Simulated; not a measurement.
Values are calculated unless marked as measured or tabulated.
Pu86+, 8 electrons, occupied as [He] 2s2 2p4 (the NIST ground configuration).

Level of theory: scalar-relativistic Kohn-Sham, r2SCAN, spin-polarised, spherical densities, finite nucleus; open shells are filled with parallel spins first (spin-orbit coupling, left out, can overturn this in heavy ions); meta-GGA in the generalised Kohn-Sham scheme; Fermi nuclear charge, rms radius 5.8948 fm (a radial shooting solver on a logarithmic mesh with Libxc functionals).

Energy parts (Ry):
| part | energy |
|---|---|
| total | -33956.7716 |
| kinetic | 43474.3102 |
| electron-nucleus | -78626.2022 |
| Hartree | 1507.9329 |
| exchange-correlation | -312.8125 |

Orbitals (lengths in bohr, moments of r in powers of bohr; r(max) is where P^2 peaks; r(90%) holds 90 % of the orbital's charge):
| orbital | occ. | eigenvalue (Ry) | <1/r> | r(max) | r(90%) | <r^4> |
|---|---|---|---|---|---|---|
| 1s up | 1 | -9736.263 | 127.6 | 0.007810 | 0.0245 | 1.733e-07 |
| 1s down | 1 | -9731.635 | 127.6 | 0.007808 | 0.0245 | 1.730e-07 |
| 2s up | 1 | -2379.923 | 30.79 | 0.04615 | 0.0847 | 0.00002137 |
| 2s down | 1 | -2373.147 | 30.73 | 0.04618 | 0.0848 | 0.00002148 |
| 2p up | 3 | -2088.021 | 25.43 | 0.03941 | 0.0823 | 0.00001903 |
| 2p down | 1 | -2079.973 | 25.39 | 0.03947 | 0.0825 | 0.00001918 |
| 3s up | 0 | -984.9891 | 12.44 | 0.1242 | 0.190 | 0.0005585 |
| 3s down | 0 | -982.2091 | 12.40 | 0.1244 | 0.191 | 0.0005635 |
| 3p up | 0 | -900.2149 | 10.90 | 0.1247 | 0.195 | 0.0006054 |
| 3p down | 0 | -897.3050 | 10.88 | 0.1251 | 0.196 | 0.0006122 |

The highest occupied level is 2p down at -28299 eV. Spin moment in Bohr magnetons: 2. The density falls to 0.001 e/bohr^3 at r = 0.24 bohr. Summed over all electrons, <r^2> = 0.01999 bohr^2, which gives a Langevin (diamagnetic) susceptibility term of -0.0158 x 10^-6 cm^3/mol. The spin density at the nucleus is -789 e/bohr^3 (1s -2774, 2s 1985). The electron density at the nucleus is 7.752e+06 e/bohr^3 (large components only).

Timing: the calculation behind this took 0.08 s on one thread (processor not recorded).
